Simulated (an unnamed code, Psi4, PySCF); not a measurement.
C₃H₆O, charge +1, doublet, geometry from GFN2-xTB (a state made from the parent by changing its charge; the spin is typed, not shown lowest). Base run: MP2/STO-3G run with PySCF.

PySCF was given this input:
```python
from pyscf import gto, scf, mp

mol = gto.M(
    atom='''
C    -1.18597595   -0.14441293   -0.71373654
C    -0.01271310   -0.00375321    0.24223374
C     1.25579545    0.16576373   -0.57745768
O    -0.07584897   -0.02317817    1.41320140
H    -1.30258545   -1.21644870   -0.90209386
H    -1.03621479    0.37090044   -1.65944088
H    -2.06911206    0.23818194   -0.19380452
H     2.08828814   -0.17109857    0.04700893
H     1.22921474   -0.37762274   -1.51942441
H     1.35456264    1.23592760   -0.78409358
''',
    basis='sto-3g',
    charge=1,
    spin=1,
    verbose=4,
)

mf = scf.UHF(mol)
mf.kernel()

pt = mp.MP2(mf)
pt.kernel()
print('E(MP2) = %.10f' % pt.e_tot)
```

The same geometry, method and basis name were run in the unnamed code and Psi4 and PySCF, at each program's defaults and at the settings that a row names. The base is PySCF at its defaults. Differences at the defaults can come from grids, fitting, cores and function types together.

```
code and settings                                                                                     ΔE vs base (mEh)  basis functions      E (Eh)  SCF cycles
----------------------------------------------------------------------------------------------------  ----------------  ---------------  ----------  ----------
PySCF, defaults (exact integrals, spherical functions, all electrons correlated)                                 0.000               26  -189.48303          15
Psi4, defaults (density fitting with its default set, spherical functions, all electrons correlated)            -0.393               26  -189.48342          18
unnamed code, defaults (factorised integrals, spherical functions, frozen core)                                        1.510               26  -189.48152           -
PySCF, frozen core                                                                                               1.493               26  -189.48153          15
Psi4, exact integrals, spherical functions, frozen core                                                          1.493               26  -189.48153          18
unnamed code, high accuracy, frozen core                                                                               1.493               26  -189.48153           -
```

Open shells are given as the SCF converged; they aren't shown to be the lowest states, and a large step between rows can be another state.
